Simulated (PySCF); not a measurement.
Job file and geometry (Å, from GFN2-xTB) of an NMR shielding run on `InChI=1S/C5H10BNS2/c1-2-3-7-6-8-4-5-9-6/h4-5,7H,2-3H2,1H3`, PySCF, GIAO PBE0/pcSseg-1 NMR shielding, non-relativistic, gas phase; density fitting, a coarse starting grid and PySCF grid level 2 are the driver's defaults:

```
$ OMP_NUM_THREADS=1 python probes_run.py task.json out

{"job": {"kind": "nmr", "xc": "PBE0", "basis": "pcSseg-1"}, "charge": 0, "multiplicity": 1}
C     -3.318005     0.183485     0.387967
C     -1.974197     0.556351    -0.223499
C     -1.011088    -0.632795    -0.221044
N      0.263706    -0.294900    -0.822564
B      1.486129    -0.154999    -0.183404
S      3.008380     0.321825    -1.057932
C      4.008290     0.242630     0.372404
C      3.452268    -0.095477     1.534958
S      1.742271    -0.446309     1.592398
H     -3.188917    -0.148094     1.415294
H     -3.783827    -0.621199    -0.176675
H     -3.988079     1.039288     0.383935
H     -2.119049     0.897655    -1.251453
H     -1.524002     1.375081     0.341027
H     -0.825862    -0.954599     0.806036
H     -1.458298    -1.469950    -0.769772
H      0.187325    -0.091780    -1.808553
H      5.048942     0.475926     0.237904
H      3.984211    -0.172887     2.465839
```

**Question.** Write the output of this run.

**Answer.** 
```
coarse grid: 17032 points
cycle   1  E = -1071.8491256138  dE =  1.285e+00  |g| = 4.045e-01  |ddm| = 4.037e+00
cycle   2  E = -1071.8478941015  dE =  1.232e-03  |g| = 4.311e-01  |ddm| = 7.161e-01
cycle   3  E = -1071.8915717359  dE = -4.368e-02  |g| = 6.853e-02  |ddm| = 3.682e-01
cycle   4  E = -1071.8924893474  dE = -9.176e-04  |g| = 3.160e-02  |ddm| = 8.617e-02
cycle   5  E = -1071.8927017005  dE = -2.124e-04  |g| = 6.971e-03  |ddm| = 2.883e-02
cycle   6  E = -1071.8927122465  dE = -1.055e-05  |g| = 2.396e-03  |ddm| = 8.984e-03
cycle   7  E = -1071.8927134395  dE = -1.193e-06  |g| = 7.984e-04  |ddm| = 3.146e-03
final grid: 155456 points
cycle   8  E = -1071.9492381457  dE = -3.859e-05  |g| = 1.110e-02  |ddm| = 3.410e-02
cycle   9  E = -1071.9492155203  dE =  2.263e-05  |g| = 1.456e-02  |ddm| = 2.307e-02
cycle  10  E = -1071.9492688291  dE = -5.331e-05  |g| = 1.279e-03  |ddm| = 1.372e-02
cycle  11  E = -1071.9492691926  dE = -3.634e-07  |g| = 2.909e-04  |ddm| = 1.194e-03
cycle  12  E = -1071.9492692095  dE = -1.690e-08  |g| = 1.144e-04  |ddm| = 3.205e-04
cycle  13  E = -1071.9492692125  dE = -3.040e-09  |g| = 4.045e-05  |ddm| = 1.305e-04
cycle  14  E = -1071.9492692130  dE = -4.193e-10  |g| = 9.020e-06  |ddm| = 4.206e-05
converged SCF energy = -1071.9492692130

GIAO shielding tensors (ppm)
atom      isotropic    diamagn.    paramagn.     s11        s22        s33       span
  0 C      173.549     244.855     -71.306    165.033    167.319    188.295     23.262
  1 C      155.087     248.607     -93.520    136.963    156.384    171.915     34.952
  2 C      131.162     245.948    -114.786    105.188    125.728    162.571     57.383
  3 N      160.569     322.774    -162.205     88.757    184.879    208.072    119.315
  4 B       59.174     193.388    -134.214     33.383     57.243     86.896     53.514
  5 S      439.887    1058.913    -619.026    324.348    479.665    515.650    191.302
  6 C       57.903     260.175    -202.271    -36.007     78.689    131.027    167.034
  7 C       58.959     260.284    -201.325    -35.604     81.174    131.308    166.912
  8 S      450.384    1059.648    -609.264    333.094    503.060    514.998    181.904
  9 H       30.819      28.772       2.048     26.032     29.726     36.701     10.668
 10 H       30.848      27.775       3.073     26.526     28.821     37.196     10.670
 11 H       30.455      26.467       3.988     25.852     27.524     37.989     12.137
 12 H       30.300      31.690      -1.389     25.472     30.716     34.712      9.240
 13 H       30.009      32.550      -2.541     25.665     30.923     33.439      7.775
 14 H       28.703      33.116      -4.413     23.178     30.030     32.903      9.725
 15 H       28.499      31.271      -2.772     23.141     28.913     33.444     10.303
 16 H       28.241      33.807      -5.566     20.043     30.699     33.982     13.940
 17 H       25.535      28.430      -2.895     21.561     25.869     29.174      7.613
 18 H       25.520      29.228      -3.708     21.500     26.010     29.051      7.551
```

Size and cost of the density-fitted run: 217 basis functions, 77 s wall time on 1 thread of an Arm Neoverse N1, shared host; peak memory 0.96 GiB.
